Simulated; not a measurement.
A nudged elastic band was laid between two geometries of BF2H2N + H2 (8 atoms, charge 0, multiplicity 1).

Method: RKS PBE-D4/def2-SVPD.

- movable images: 5
- climbing image: yes
- spring: 5.0 eV/Å²
- optimiser: quadratic models (default)
- start path: through a guess of the saddle point
- force threshold: 0.05 eV/Å
- iteration limit: 60
- end points: relaxed

First end point:

```xyz
8
Properties=species:S:1:pos:R:3
B 0.039 -0.324 0.400
N 0.069 -0.552 1.782
H -0.771 -0.746 2.321
H 0.931 -0.536 2.319
F 1.169 -0.074 -0.292
F -1.119 -0.357 -0.289
H -0.349 2.627 0.135
H -0.309 2.518 0.893
```

Last end point:

```xyz
8
Properties=species:S:1:pos:R:3
B -0.146 0.396 0.071
N 0.023 0.305 1.732
H -0.892 0.230 2.192
H 0.573 -0.536 1.957
F 1.181 0.400 -0.378
F -0.822 -0.791 -0.239
H -0.774 1.425 -0.166
H 0.516 1.126 2.102
```

What changes between the two ends?

Bonds broken: H7–H8. Bonds formed: B1–H7, N2–H8. BF2H2N + H2 becomes BF2H4N.

What energy profile does the band end with?

It converged. The highest image is number 2 of 0 to 6, 1.58 eV above the first end and 1.54 eV above the last; the last end lies 0.04 eV above the first. The profile has 2 maxima (images 2, 4) with wells between them (image 3): this band takes more than one step, which may be the mechanism or a detour left from its start path. Neighbouring images differ by up to 1.4 eV, so the band resolves the path poorly. A vibrational analysis at the climbing image gives one clearly imaginary mode, 1322i cm⁻¹: a first-order saddle point. The orbitals stay closed-shell, which can raise the energy where a bond breaks towards radicals; this wasn't checked here.

```csv
image,path coordinate (Å),energy (eV),H7–H8 (Å),B1–H7 (Å),N2–H8 (Å)
0,0.00,0.00,0.77,2.99,3.22
1,0.98,0.14,0.77,2.33,2.33
2,1.96,1.58,1.04,1.45,1.37
3,2.83,0.21,2.04,1.24,1.03
4,3.70,0.28,3.03,1.22,1.03
5,4.57,0.08,2.51,1.23,1.03
6,5.43,0.04,2.63,1.23,1.03
```

What is the geometry of the highest image?


```xyz
8
Properties=species:S:1:pos:R:3
B -0.032 0.255 0.242
N -0.014 0.058 1.785
H -0.811 -0.415 2.215
H 0.879 -0.172 2.223
F 1.174 0.054 -0.369
F -1.161 -0.223 -0.366
H -0.204 1.690 0.285
H -0.172 1.308 1.256
```

Time of the run: 77 s on 4 threads of Arm Neoverse V1 (shared host), peak memory 0.15 GiB.
